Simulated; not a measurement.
`C=C[SiH2]I` + SiH₄ → `[SiH3][SiH2]I` + `C=C`  (formal exchange of groups at the Si–C bond)

Calculated with an electronic-structure code (gas phase, PBE0-D4/def2-TZVP geometries, no zero-point term in ΔE). CCSD(T)/CBS adds triple-zeta CCSD(T) − MP2 to the extrapolated MP2 energy (def2 sets, frozen cores). This one scheme is used for every species. Functionals use def2-TZVPP. B3LYP here is the variant with VWN-RPA as its local correlation; programs differ in this. Elements past krypton have def2 core potentials. For I outer-core shells are correlated without core-valence functions, which leaves a few kJ/mol of doubt a bond. Each species was taken in one conformer, which may not be the lowest.

| level | ΔE (eV) |
| --- | --- |
| CAM-B3LYP-D4 | 0.05 |
| BLYP | -0.01 |
| B3LYP | 0.01 |
| BHLYP | 0.05 |
| CAM-B3LYP | 0.04 |
| SCS-MP2/def2-TZVPP | 0.11 |
| CCSD/def2-TZVPP | 0.04 |
| HF/def2-QZVPP | 0.09 |

(1) What does CCSD(T)/CBS give? (An estimate is asked.)

Largest T1 diagnostic among the species: 0.011.

Answers

(1) The program gave: +0.02 eV. The listed levels differ from it by 0.03, -0.03, -0.01, 0.03, 0.02, 0.09, 0.02, 0.07 eV.

Leaving LDA and LC-ωPBE aside and taking each functional with its dispersion term where it has one, the values, not all of them listed here, spread over 0.15 eV, from PBE-D4 to ωB97M-V. LDA lies +0.04 eV from PBE without D4. From BLYP to BHLYP (50 % exact exchange), in def2-TZVPP and without D4, ΔE moves by +0.05 eV.

CCSD(T)/CBS has its own doubt, a few kJ/mol and more with outer-core shells, so smaller differences from it don't rank the levels.

Wall times of runs on species here (5 to 9 atoms): PBE-D4/def2-TZVPP single point (4 runs), 0.6 to 3.2 s each; PBE0-D4/def2-TZVP vibrational analysis (4 runs), 9 s to 2.3 min each. They ran on 2 to 4 threads of AMD EPYC 7R13 or Arm Neoverse V1 (where recorded). Some hosts were shared with other jobs. The program was a development build.
